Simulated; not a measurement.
Input (revPBE/def2-TZVPD):

Input:
```yaml
crystal:
  periodic: [false, false, false]
  atoms:
    - {symbol: Si, position_ang: [-0.00897005, -0.01185831, 1.03191828]}
    - {symbol: Cl, position_ang: [1.13086683, 1.29297351, -0.40030734]}
    - {symbol: Cl, position_ang: [-1.12347973, -1.28320784, -0.44950771]}
basis:
  gaussian:
    orbitals: def2-TZVPD
hamiltonian:
  xc: {name: revPBE}
total_charge: -1
magnetization: {spin_polarized: true, initial_magnetization: 1}
output: {forces: true}
```

End of the output:

```
WARN dft: RAYON_NUM_THREADS=1 ignored (pool sized by the plan → 1); use --threads N
Functional definition: revPBE
integrals: 0.06 GiB planned
835 factors; their error is unknown
mean field: 0.48 GiB planned
mean field evaluation 1: about -32919.8509 eV, gradient 1.2e1 eV
mean field evaluation 2: about -32918.3435 eV, gradient 2.0e1 eV
mean field evaluation 4: about -32920.7956 eV, gradient 1.2e0 eV
mean field evaluation 8: about -32920.7939 eV, gradient 3.9e-2 eV
mean field evaluation 16: about -32917.9502 eV, gradient 8.1e0 eV
mean field evaluation 32: about -32918.8740 eV, gradient 4.7e-3 eV
mean field -32920.79392629 eV, -1209.8168622756 hartree, gradient 1.9e-5 eV, S^2 0.757521; 6 other end points of the search recorded, 0 dependent functions left out
the calculation of the forces begins
reference -32920.79397984 eV, -1209.8168642436 hartree; 25, 24 occupied and 110, 111 virtual orbitals, 835 factors
Total energy: -32920.79397984 eV, -1209.8168642436 hartree
Atom 0 at    -0.008970    -0.011858     1.031918 Å, force    -0.000457    -0.000604     0.052557 eV/Å
Atom 1 at     1.130867     1.292974    -0.400307 Å, force     0.043955     0.050271    -0.025324 eV/Å
Atom 2 at    -1.123480    -1.283208    -0.449508 Å, force    -0.043498    -0.049667    -0.027233 eV/Å
Dipole moment:     0.001394     0.001843    -0.160351 e Å
```
